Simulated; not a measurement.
Ti3+, 19 electrons, occupied as [Ar] 3d1.

Calculated with a radial shooting solver on a logarithmic mesh with Libxc functionals: Dirac Kohn-Sham, LDA (Slater exchange, Perdew-Wang correlation), spin-unpolarised, spherical densities, point nucleus; open shells are shared between the two j in proportion to 2j + 1.

Energy parts (Ry):
part                       energy
total                 -1699.90053
kinetic                1715.67124
electron-nucleus      -4001.56488
Hartree                 664.38895
exchange-correlation    -78.39585

Orbitals (lengths in bohr, moments of r in powers of bohr; <r^-3> diverges for s and p1/2):
orbital,occ.,eigenvalue (Ry),<1/r>,<r^-3>,<r^4>,small-component weight
1s1/2,2,-359.3242,21.76,-,0.0001100,6.18e-03
2s1/2,2,-41.85286,4.546,-,0.02777,1.07e-03
2p1/2,2,-35.40720,4.487,-,0.02185,1.06e-03
2p3/2,4,-34.98425,4.430,259.5,0.02255,1.05e-03
3s1/2,2,-6.96313,1.420,-,2.068,2.30e-04
3p1/2,2,-5.24659,1.306,-,2.860,2.01e-04
3p3/2,4,-5.19516,1.294,31.74,2.938,1.99e-04
3d3/2,0.4,-2.57076,1.019,2.642,7.906,1.29e-04
3d5/2,0.6,-2.56604,1.017,2.615,7.958,1.29e-04

The highest occupied level is 3d5/2 at -34.913 eV. For comparison, the ionisation energy in NIST's Atomic Spectra Database is 43.267 eV (measured). In exact Kohn-Sham theory the highest level is minus the ionisation energy, but local and semilocal functionals leave it too shallow, through self-interaction and a potential that decays too fast; potentials with the right tail come closer. Summed over all electrons, <r^2> = 12.97 bohr^2, which gives a Langevin (diamagnetic) susceptibility term of -10.3 x 10^-6 cm^3/mol. The density falls to 0.001 e/bohr^3 at r = 2.78 bohr.

Beside tabulated values, note that spin-unpolarised runs miss the spin-polarisation part of the exchange energy of open shells.

Run time: the calculation behind this took 0.08 s of wall time on one thread (processor not recorded).
